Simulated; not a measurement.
Coupled-cluster diagnostics for Ta2O4⁺.

Geometry of the doublet (r2SCAN-D4/def2-SVP):

```csv
atom,x (Å),y (Å),z (Å)
Ta1,0.1755,0.3741,0.4018
Ta2,0.5712,-1.4807,-1.3175
O3,-1.6573,0.7481,0.3702
O4,0.7506,-1.5416,0.5371
O5,1.1565,0.2891,-1.3442
O6,-0.9965,1.6111,1.3525
```

In the def2 sets Ta takes a core potential; there is no spin–orbit coupling. Correlated methods freeze 4 core orbitals; core or outer-core shells of Ta are correlated, in sets that lack core-valence functions. The structure holds 1 bond(s) between oxygen atoms. Another isomer (doublet) lies 4.48 eV lower at PBE0-D4/def2-TZVP; other spin states weren't run for this one.

**Question.** Estimate the CCSD(T) correlation energy, the shares of MP2 and (T), T1 and the reference's ⟨S²⟩ for: charge 1, doublet, own geometry in def2-SVP; and the rough time on 4 threads of Arm Neoverse V2 on a shared host.

**Answer.** 
```
                          state     basis  correlation (eV)  MP2 share (%)  (T) share (%)     T1  ⟨S²⟩ (pure)  wall time                      remarks
charge 1, doublet, own geometry  def2-SVP           -35.789           96.4            5.3  0.054  1.44 (0.75)    2.3 min  large T1, spin-contaminated
```
Customary marks for T1 are 0.02 (closed shells), 0.045 (open shells) and about 0.05 (3d metals). T1 exceeds 0.02 in 1 of 1 rows and 0.045 in 1; the higher it lies, the less the single-reference result can be trusted.
